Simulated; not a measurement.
Ionisation ladder of francium, from Fr LXXIII to Fr LXXVIII. Each ion is in the ground configuration listed by NIST, and IE = E(next ion) - E(this ion). All-electron calculation, scalar-relativistic Kohn-Sham, PBE, spin-polarised, spherical densities, finite nucleus; open shells are filled with parallel spins first (spin-orbit coupling, left out, can overturn this in heavy ions); Fermi nuclear charge, rms radius 5.6951 fm. Program: a radial shooting solver on a logarithmic mesh with Libxc functionals.

Fr LXXIII: configuration [Ne] 3s2 3p3; E (hartree) -17710.6758; IE, Delta-SCF (eV) 9197.6; IE, NIST (eV) 8950; kind theory; error (eV) +247.6
Fr LXXIV: configuration [Ne] 3s2 3p2; E (hartree) -17372.6702; IE, Delta-SCF (eV) 9347.8; IE, NIST (eV) 9890; kind theory; error (eV) -542.2
Fr LXXV: configuration [Ne] 3s2 3p1; E (hartree) -17029.1440; IE, Delta-SCF (eV) 9495.5; IE, NIST (eV) 10070; kind theory; error (eV) -574.5
Fr LXXVI: configuration [Ne] 3s2; E (hartree) -16680.1923; IE, Delta-SCF (eV) 10456.4; IE, NIST (eV) 10420; kind theory; error (eV) +36.4
Fr LXXVII: configuration [Ne] 3s1; E (hartree) -16295.9285; IE, Delta-SCF (eV) 10621.5; IE, NIST (eV) 10590; kind theory; error (eV) +31.5
Fr LXXVIII: configuration [Ne]; E (hartree) -15905.5969; IE, Delta-SCF (eV) 23154; IE, NIST (eV) 22330; kind theory; error (eV) +824.0

Reference values: NIST Atomic Spectra Database (exp. = measured, semi-emp. = semi-empirical, theory = theoretical value adopted there). The ionisation energy per charge of the ion left behind rises most, in proportion, at Fr LXXVIII ([Ne]), from 137.94 to 296.85 eV. Open shells are spherical and high-spin; term and fine-structure splittings are not resolved. Spin-orbit splitting is averaged out at the scalar-relativistic level.

Cost: 7 timed runs behind this took 0.1 to 5.3 s of wall time each (median 0.14 s), on one thread (processor not recorded).
